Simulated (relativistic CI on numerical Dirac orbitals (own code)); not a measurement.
**What each ingredient does to the levels of Ra XLIII**

Base calculation: Dirac-Coulomb-Breit CI, separate exchange-only KLI orbitals for each configuration, model QED, unscaled Slater integrals.

Configuration list (outside the closed core [Ar] 3d10): 4s²4p⁶4d¹⁰, 4s²4p⁶4d⁹4f, 4s²4p⁵4d¹⁰4f, 4s4p⁶4d¹⁰4f, 4s²4p⁶4d⁹5s, 4s²4p⁶4d⁹5p, 4s²4p⁶4d⁹5d, 4s²4p⁵4d¹⁰5s, 4s²4p⁶4d⁹5f, 4s²4p⁵4d¹⁰5p, 4s²4p⁶4d⁹5g, 4s²4p⁶4d⁹6s, 4s²4p⁵4d¹⁰5d, 4s4p⁶4d¹⁰5s, 4s²4p⁶4d⁹6p, 4s²4p⁶4d⁹6d, 4s²4p⁵4d¹⁰5f, 4p⁶4d¹⁰4f², 4p⁶4d⁹4f³, 4p⁵4d¹⁰4f³, 4p⁶4d⁹4f²5s, 4p⁶4d⁹4f²5p, 4p⁶4d⁹4f²5d. Double excitations out of closed p, d and f shells are left out; levels of such configurations are missing from the list, as are those of other unlisted configurations, and high levels can miss mixing partners. These lack a partner that the ground configuration has and come out too high: 4s²4p⁵4d¹⁰5s, 4s²4p⁶4d⁹5f, 4s²4p⁵4d¹⁰5p, 4s²4p⁶4d⁹5g, 4s²4p⁶4d⁹6s.

Variants: (1) Breit term removed; (2) non-relativistic limit. Shifts of the energy above 4s²4p⁶4d¹⁰ ¹S0, in eV, for the lowest level and the first level of each name with at least 55 % of one term (blank where a level changes its place among those of its configuration and J or its character, or is not in the variant):

| Level | Base | Δ(1) | Δ(2) |
| --- | --- | --- | --- |
| 4s²4p⁶4d¹⁰ ¹S0 | 0.000 | 0.000 | 0.000 |
| 4s²4p⁶4d⁹4f ³P°0 | 258.922 | +0.463 | -2.200 |
| 4s²4p⁶4d⁹4f ³P°1 | 262.843 | +0.633 | -6.121 |
| 4s²4p⁶4d⁹4f ³H°5 | 268.121 | +0.843 | -4.348 |
| 4s²4p⁶4d⁹4f ³F°3 | 272.591 | +0.695 |  |
| 4s²4p⁶4d⁹4f ³H°6 | 277.399 | +1.332 | -13.626 |
| 4s²4p⁶4d⁹4f ³F°4 | 283.906 | +1.159 | -15.153 |
| 4s²4p⁶4d⁹4f ³G°5 | 286.212 | +1.189 |  |
| 4s²4p⁶4d⁹4f ³D°1 | 293.113 | +1.072 | -24.459 |
| 4s²4p⁶4d⁹4f ³H°4 | 309.487 | +1.577 |  |
| 4s²4p⁶4d⁹4f ³G°3 | 318.829 | +1.448 | -45.491 |
| 4s²4p⁶4d⁹4f ¹P°1 | 360.331 | +1.324 | -31.074 |
| 4s²4p⁵4d¹⁰4f ³D1 | 549.550 | +2.105 | -56.599 |
| 4s²4p⁵4d¹⁰4f ³D2 | 555.506 | +2.236 | -62.556 |
| 4s²4p⁵4d¹⁰4f ³G4 | 555.954 | +2.291 | -59.427 |
| 4s²4p⁵4d¹⁰4f ³G5 | 564.859 | +2.771 | -68.333 |
| 4s²4p⁵4d¹⁰4f ³F4 | 573.392 | +2.665 |  |
| 4s²4p⁵4d¹⁰4f ¹D2 | 576.132 | +2.538 |  |
| 4s²4p⁶4d⁹5s ³D3 | 658.869 | -0.076 | +128.791 |
| 4s²4p⁶4d⁹5s ¹D2 | 660.294 | -0.086 |  |
| 4s²4p⁶4d⁹5s ³D1 | 701.749 | +0.668 | +85.911 |
| 4s²4p⁶4d⁹5s ³D2 | 702.752 | +0.696 |  |

At this charge energies of transitions that change n are usually good to better than 1 %, and those within a shell (Δn = 0) to a few per cent.

Ionisation energy from the two ground configurations alone: base 2207.68 eV; Breit term removed 2208.96 eV. The NIST ASD value (theoretical) is 2208 eV.

LS names give the leading component of a level, which can be under half, so a name can repeat, a term be missing and a line seem to break the LS rules.

Time and hardware: 3 timed runs behind this needed 1.7 to 4.1 s of wall time each, on one thread of Arm Neoverse V1. The hosts were shared with other jobs.
